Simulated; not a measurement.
Rg, configuration [Rn] 5f14 6d10 7s1 (a chosen configuration; the ground configuration is not known). Method: scalar-relativistic Kohn-Sham, r2SCAN, spin-polarised, spherical densities, finite nucleus; open shells are filled with parallel spins first (spin-orbit coupling, left out, can overturn this in heavy ions); meta-GGA in the generalised Kohn-Sham scheme; Fermi nuclear charge, rms radius 6.05 fm (estimated from 0.836 A^(1/3) + 0.57 fm); computed with a radial shooting solver on a logarithmic mesh with Libxc functionals.

Normalised radial functions P(r) = r R(r), r in bohr:

```
   r/bohr * 6d up (the largest magnitude, 0.819, reaches the edge; | marks zero)
0.0009876                             *
  0.00115                             *
 0.001349                             *
 0.001571                             *
 0.001843                             *
 0.002146                             *
 0.002518                             *
 0.002932                             *
  0.00344                             *
 0.004005                             *
   0.0047                             *
 0.005471                             *
 0.006421                             *
 0.007475                             *
 0.008772                             *
  0.01021                             *
  0.01198                             *
  0.01395                             |*
  0.01637                             |*
  0.01906                             |*
  0.02237                             | *
  0.02604                             | *
  0.03056                             |  *
  0.03557                             |   *
  0.04174                             |    *
   0.0486                             |     *
  0.05703                             |     *
  0.06639                             |      *
  0.07791                             |     *
   0.0907                             |    *
   0.1064                             | *
   0.1239                            *|
   0.1454                         *   |
   0.1693                      *      |
   0.1986                    *        |
   0.2313                     *       |
   0.2714                         *   |
   0.3159                             |*
   0.3708                             |       *
   0.4316                             |           *
   0.5065                             |            *
   0.5897                             |         *
    0.692                             | *
   0.8056                       *     |
   0.9453             *               |
    1.101       *                     |
    1.291   *                         |
    1.503  *                          |
    1.764    *                        |
    2.054       *                     |
     2.41            *                |
    2.806                *            |
    3.293                    *        |
    3.834                       *     |
    4.499                         *   |
    5.237                           * |
    6.146                            *|
    7.155                            *|
    8.396                             *
```

6d up: eigenvalue -6.772 eV, 3 radial nodes at r = 0.120, 0.306, 0.723 bohr, <r> = 1.86 bohr, 90 % of the charge inside 2.88 bohr.

Time and hardware: the run behind this took 0.3 s (wall time) on one thread (processor not recorded).
